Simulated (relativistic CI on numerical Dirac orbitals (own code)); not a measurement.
# Db⁴³⁺: sensitivity of the levels to the model

Base calculation: Dirac-Coulomb-Breit CI, separate exchange-only KLI orbitals for each configuration, model QED, unscaled Slater integrals.

CI space (outside the closed core [Kr] 4d10): 4f¹⁴5s², 4f¹⁴5s5p, 4f¹⁴5s5d, 4f¹⁴5s5f, 4f¹⁴5s5g, 4f¹⁴5p5d, 4f¹³5s²5p, 4f¹⁴5p², 4f¹³5p³, 4f¹⁴5d², 4f¹³5p5d², 4f¹⁴5f², 4f¹³5p5f², 4f¹⁴5p5f, 4f¹³5p²5f. Double excitations out of closed p, d and f shells are left out; levels of such configurations are missing from the list, as are those of other unlisted configurations, and high levels can miss mixing partners.

Variants: (1) one mean potential for all configurations; (2) non-relativistic limit. Shifts of the energy above 4f¹⁴5s² ¹S0, in eV, for the lowest level and the first level of each name with at least 55 % of one term (blank where a level changes its place among those of its configuration and J or its character, or is not in the variant):

```tsv
Level	Base	Δ(1)	Δ(2)
4f¹⁴5s² ¹S0	0.000	0.000	0.000
4f¹⁴5s5p ³P°0	86.696	-0.060	-18.828
4f¹⁴5s5p ³P°1	93.649	-0.061	-25.782
4f¹⁴5p² ³P0	195.862	-0.115	-46.356
4f¹⁴5s5p ³P°2	265.800	-0.053	-197.932
4f¹⁴5s5p ¹P°1	278.886	-0.058	-192.272
4f¹⁴5p² ³P1	368.354	-0.083	-218.848
4f¹⁴5p² ¹D2	369.767	-0.085	
4f¹³5s²5p ³D3	395.978	+0.742	+272.938
4f¹⁴5s5d ³D1	418.630	-0.141	-207.495
4f¹³5s²5p ³G3	421.603	+0.922	+248.949
4f¹⁴5s5d ³D3	450.344	-0.134	-239.209
4f¹⁴5s5d ¹D2	456.474	-0.131	-233.980
4f¹⁴5p5d ³F°2	510.670	-0.212	-229.311
```

At this charge energies of transitions that change n are usually good to better than 1 %, and those within a shell (Δn = 0) to a few per cent.

Ionisation energy from the two ground configurations alone: base 1917.22 eV.

LS names give the leading component of a level, which can be under half, so a name can repeat, a term be missing and a line seem to break the LS rules.

Cost: 3 timed runs behind this took 1 to 1.6 s of wall time each, on one thread of Arm Neoverse V2. The hosts were shared with other jobs, which can slow a run.
